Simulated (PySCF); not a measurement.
Isomers of C4H10Si2, one GFN2-xTB conformer each. Single-point energies are computed at PBE0/pcSseg-1 (PySCF, gas phase, no added dispersion term), electronic only.

| SMILES | GFN2-xTB relative energy (kJ/mol) |
| --- | --- |
| [SiH3]CC1=C[SiH2]C1 | 0.0 |
| CC[SiH2]C#C[SiH3] | 36.8 |
| CC#CC([SiH3])[SiH3] | 17.8 |

Conformers: `[SiH3:1][CH2:2][C:3]1=[CH:4][SiH2:5][CH2:6]1` with Si1–C2–C3–C4 -100°; `[CH3:1][CH2:2][SiH2:3][C:4]#[C:5][SiH3:6]` with C1–C2–Si3–C4 62°.

What does PBE0/pcSseg-1 give for the same structures?

```csv
SMILES,PBE0/pcSseg-1 E (Eh),PBE0/pcSseg-1 (kJ/mol),GFN2-xTB (kJ/mol),point group
[SiH3]CC1=C[SiH2]C1,-736.89896,0.0,0.0,C1
CC[SiH2]C#C[SiH3],-736.89247,17.0,36.8,C1
CC#CC([SiH3])[SiH3],-736.87256,69.3,17.8,–
```

Both levels put the same isomer lowest; measured from each level's own lowest isomer, the values differ by up to 51.5 kJ/mol (CC#CC([SiH3])[SiH3]: 17.8 against 69.3). As drawn, the lowest has a four-membered ring and a C=C bond outside aromatic rings, which the highest lacks; the highest has a C≡C bond, which the lowest lacks.

Which frontier levels, dipoles and rotational constants go with these structures?

| SMILES | HOMO (eV, PBE0/pcSseg-1) | LUMO (eV) | dipole (D) | A, B, C (MHz) |
| --- | --- | --- | --- | --- |
| [SiH3]CC1=C[SiH2]C1 | -7.04 | 0.00 | 0.69 | 5974, 1097, 1065 |
| CC[SiH2]C#C[SiH3] | -7.92 | -0.41 | 0.65 | 4498, 814.2, 720.2 |
| CC#CC([SiH3])[SiH3] | -6.92 | 0.37 | 0.58 | 2681, 1311, 934.2 |

As an exercise, what shares would exp(−E/RT) give at 1000 K from these electronic energies alone (no entropy, no degeneracies)?

RT = 8.314 kJ/mol: [SiH3]CC1=C[SiH2]C1 88.6 %, CC[SiH2]C#C[SiH3] 11.4 %, CC#CC([SiH3])[SiH3] under 0.1 %.

Time and hardware: 3 timed runs behind this (PBE0/pcSseg-1 NMR shielding; inputs of 16 atoms) took 18 to 79 s of wall time each, on one thread of Intel Xeon at 2.5 GHz (where recorded). Some hosts were shared, so the times are rough.
